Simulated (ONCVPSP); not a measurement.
**Building the ONCV potential for lead (BLYP, scalar-relativistic).**

```
Element                 : Pb (Z = 82)
Generator               : ONCVPSP 4.0.1
Type                    : optimised norm-conserving Vanderbilt (ONCV)
Functional              : BLYP
Relativity              : scalar-relativistic
Frozen core             : [Xe] 4f14 5d10
Valence charge          : 4
Reference configuration : 6s2 6p2
Partial waves           : 6s: rc 1.60 bohr, ncon 4, nbas 9, qcut 5.3 1/bohr, local; 6p: rc 2.90 bohr, ncon 3, nbas 6, qcut 2.7 1/bohr, 3 projectors, debl 1 Ha; d scattering state at 0.16 Ha: rc 2.95 bohr, ncon 4, nbas 8, qcut 3.7 1/bohr, 2 projectors, debl 2.4 Ha
Local potential         : the s channel
Core correction         : Teter function, fcfact 3.75, rcfact 1.55
```

Does the generator finish with these settings?

No. ONCVPSP 4.0.1 stopped with "optimize: ERROR ps0norm > uunorm, code will stop": the continuity conditions at rc already need more norm inside rc than the all-electron wave has, so norm conservation cannot be met. It happened in the s channel.

The ONCVPSP run behind this lasted 0.39 s of wall time on one thread (processor not recorded).
